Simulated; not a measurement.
Stepwise reaction of `C[O][InH][O]C` with hydrogen, as a gas-phase model of exchange steps in deposition or etching. ΔE in kJ/mol; ΔG adds harmonic PBE0-D4 terms to CCSD(T)/CBS, at 1 bar.

Calculated with an electronic-structure code (gas phase, PBE0-D4/def2-TZVP geometries, no zero-point term in ΔE). CCSD(T)/CBS adds triple-zeta CCSD(T) − MP2 to the extrapolated MP2 energy (def2 sets, frozen cores). This one scheme is used for every species. Functionals use def2-TZVPP. B3LYP here is the variant with VWN-RPA as its local correlation; programs differ in this. Elements past krypton have def2 core potentials. For In outer-core shells are correlated without core-valence functions, which leaves a few kJ/mol of doubt a bond. One conformer a species, not always the lowest.

```csv
step,reaction,PBE-D4,B3LYP-D4,ωB97M-V,CCSD(T)/CBS,ΔG(600 K)
1,`C[O][InH][O]C` + H₂ → `C[O][InH2]` + CH₃OH,4.3,4.5,-0.2,11.4,14.6
2,`C[O][InH2]` + H₂ → `[InH3]` + CH₃OH,23.4,20.8,13.6,26.4,27.2
```

(1) By hand: ΔE of the 2 steps together at CCSD(T)/CBS.

Results:

(1) (11.4) + (26.4) = 37.8 kJ/mol, or 18.9 kJ/mol a step.

In ΔE each step is higher than the one before. All are uphill at CCSD(T)/CBS. ΔG lies between 14.6 and 27.2 kJ/mol a step. PBE-D4 differs from CCSD(T)/CBS by -7.1 to -3.0 kJ/mol a step. Isolated molecules leave out the surface, adducts and barriers. Largest T1 diagnostic: 0.017.

Wall-clock times of runs on species here (2 to 12 atoms): PBE0-D4/def2-TZVPP single point (5 runs), 0.05 to 3.5 s each; PBE0-D4/def2-TZVP vibrational analysis (5 runs), 0.15 s to 3.9 min each. They ran on 2 to 4 threads of Arm Neoverse V1 or Arm Neoverse V2 (where recorded). Some hosts were shared with other jobs. The program was a development build.
